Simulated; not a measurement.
H2BN, SMILES `B[N]` (charge 0, multiplicity 3).

Z-matrix (Å, degrees):
```
B
N 1 1.4474
H 1 1.1960 2 119.49
H 1 1.1960 3 121.02 2 180.00
```
Charge 0, spin multiplicity 3.

Frozen-core energies in cc-pVDZ from the program at a geometry from B3LYP-D3(BJ)/def2-TZVP; the HF reference has <S^2> = 2.01 and the T1 diagnostic is 0.020.

```
level    energy (Ha)
-------  -----------
HF         -80.23058
MP2        -80.40674
CCSD       -80.44180
CCSD(T)    -80.44603
```

Estimate the energies of CCSDT and CCSDT(Q), and give each level's difference from CCSDT(Q).


```json
[
 {"level": "MP2", "energy (Ha)": "-80.40674", "difference from CCSDT(Q) (mHa)": "40.37"},
 {"level": "CCSD", "energy (Ha)": "-80.44180", "difference from CCSDT(Q) (mHa)": "5.31"},
 {"level": "CCSD(T)", "energy (Ha)": "-80.44603", "difference from CCSDT(Q) (mHa)": "1.09"},
 {"level": "CCSDT", "energy (Ha)": "-80.44688", "difference from CCSDT(Q) (mHa)": "0.23"},
 {"level": "CCSDT(Q)", "energy (Ha)": "-80.44711", "difference from CCSDT(Q) (mHa)": "0.00"}
]
```
